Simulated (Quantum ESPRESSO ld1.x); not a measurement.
Np25+, configuration [Xe] 4f14. Method: Dirac Kohn-Sham, LDA (Slater exchange, Perdew-Zunger correlation), spin-unpolarised, spherical densities, point nucleus; computed with ld1.x of Quantum ESPRESSO 7.5.

Unscreened Slater integrals over Kohn-Sham orbitals (hartree). Large and small components are both included.

\begin{tabular}{lr}
integral & value \\ \hline
F0(5p3/2,5p3/2) & 1.2942 \\
F2(5p3/2,5p3/2) & 0.69772 \\
F0(5p3/2,5p1/2) & 1.3471 \\
G2(5p3/2,5p1/2) & 0.68602 \\
F0(5p3/2,5s1/2) & 1.3611 \\
G1(5p3/2,5s1/2) & 0.87750 \\
F0(5p3/2,4f7/2) & 1.5852 \\
F2(5p3/2,4f7/2) & 0.51314 \\
G2(5p3/2,4f7/2) & 0.15440 \\
G4(5p3/2,4f7/2) & 0.14527 \\
F0(5p3/2,4f5/2) & 1.5893 \\
F2(5p3/2,4f5/2) & 0.50763 \\
G2(5p3/2,4f5/2) & 0.15109 \\
G4(5p3/2,4f5/2) & 0.14235 \\
F0(5p1/2,5p1/2) & 1.4117 \\
F0(5p1/2,5s1/2) & 1.4286 \\
G1(5p1/2,5s1/2) & 0.98767 \\
F0(5p1/2,4f7/2) & 1.7013 \\
G4(5p1/2,4f7/2) & 0.18387 \\
F0(5p1/2,4f5/2) & 1.7062 \\
G2(5p1/2,4f5/2) & 0.19864 \\
F0(5s1/2,5s1/2) & 1.4465 \\
F0(5s1/2,4f7/2) & 1.7328 \\
G3(5s1/2,4f7/2) & 0.20532 \\
F0(5s1/2,4f5/2) & 1.7378 \\
G3(5s1/2,4f5/2) & 0.20038 \\
F0(4f7/2,4f7/2) & 2.6496 \\
F2(4f7/2,4f7/2) & 1.3766 \\
F4(4f7/2,4f7/2) & 0.89135 \\
F6(4f7/2,4f7/2) & 0.64982 \\
F0(4f7/2,4f5/2) & 2.6689 \\
F2(4f7/2,4f5/2) & 1.3844 \\
F4(4f7/2,4f5/2) & 0.89593 \\
G2(4f7/2,4f5/2) & 1.3712 \\
G4(4f7/2,4f5/2) & 0.88774 \\
G6(4f7/2,4f5/2) & 0.64716 \\
F0(4f5/2,4f5/2) & 2.6887 \\
F2(4f5/2,4f5/2) & 1.3930 \\
F4(4f5/2,4f5/2) & 0.90105 \\
\end{tabular}

The run behind this took 1.6 s (wall time) on one thread (processor not recorded).
